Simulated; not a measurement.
Ac, configuration [Rn] 6d2.5 7s0.5 (fractional occupations, a model configuration).

Method: scalar-relativistic Kohn-Sham, LDA (Slater exchange, Perdew-Wang correlation), spin-polarised, spherical densities, finite nucleus; open shells are filled with parallel spins first (spin-orbit coupling, left out, can overturn this in heavy ions); Fermi nuclear charge, rms radius 5.6697 fm; computed with a radial shooting solver on a logarithmic mesh with Libxc functionals.

Energy parts (hartree):
part                       energy
total                 -25678.3892
kinetic                29766.2245
electron-nucleus      -64651.4303
Hartree                 9638.6178
exchange-correlation    -431.8013

Orbitals (lengths in bohr, moments of r in powers of bohr; <r^-3> diverges for s and p1/2; r(max) is where P^2 peaks; r(90%) holds 90 % of the orbital's charge):
orbital	occ.	eigenvalue (hartree)	r(max)	<1/r>	r(90%)	<r^-3>
1s up	1	-3928.801	0.008625	115.6	0.0265	-
1s down	1	-3928.801	0.008625	115.6	0.0265	-
2s up	1	-725.3920	0.05084	27.23	0.0940	-
2s down	1	-725.3912	0.05084	27.23	0.0940	-
2p up	3	-609.7979	0.04304	23.15	0.0910	41270
2p down	3	-609.7972	0.04304	23.15	0.0910	41270
3s up	1	-180.8512	0.1436	10.06	0.228	-
3s down	1	-180.8508	0.1436	10.06	0.228	-
3p up	3	-148.4625	0.1455	8.905	0.238	9878
3p down	3	-148.4621	0.1455	8.905	0.238	9878
3d up	5	-118.7727	0.1187	8.295	0.223	1131
3d down	5	-118.7720	0.1187	8.295	0.223	1131
4s up	1	-44.86368	0.3205	4.379	0.484	-
4s down	1	-44.86290	0.3205	4.379	0.484	-
4p up	3	-34.26166	0.3410	3.883	0.524	2550
4p down	3	-34.26088	0.3410	3.883	0.524	2550
4d up	5	-23.06770	0.3447	3.506	0.559	263.9
4d down	5	-23.06679	0.3447	3.506	0.559	263.9
4f up	7	-11.01580	0.3016	3.154	0.590	57.71
4f down	7	-11.01483	0.3016	3.154	0.590	57.71
5s up	1	-9.59965	0.6736	1.946	1.01	-
5s down	1	-9.59716	0.6736	1.946	1.01	-
5p up	3	-6.38726	0.7482	1.682	1.15	575.1
5p down	3	-6.38477	0.7482	1.682	1.15	575.1
5d up	5	-2.89854	0.8573	1.372	1.41	46.77
5d down	5	-2.89571	0.8573	1.373	1.40	46.79
6s up	1	-1.45485	1.461	0.8174	2.28	-
6s down	1	-1.44256	1.458	0.8216	2.27	-
6p up	3	-0.71008	1.755	0.6457	2.90	87.27
6p down	3	-0.68717	1.745	0.6534	2.86	89.92
7s up	0.5	-0.14743	3.774	0.2860	6.38	-
7s down	0	-0.10656	3.825	0.2737	6.84	-
6d up	2.5	-0.07786	2.765	0.3487	5.88	2.531
6d down	0	-0.03816	2.706	0.3377	6.58	2.466

The highest occupied level is 6d up at -2.119 eV. The configuration is held as typed, so some empty levels lie below it. The electron density at the nucleus is 5.286e+06 e/bohr^3 (large components only).

Run time: the calculation behind this took 0.31 s of wall time on one thread (processor not recorded).
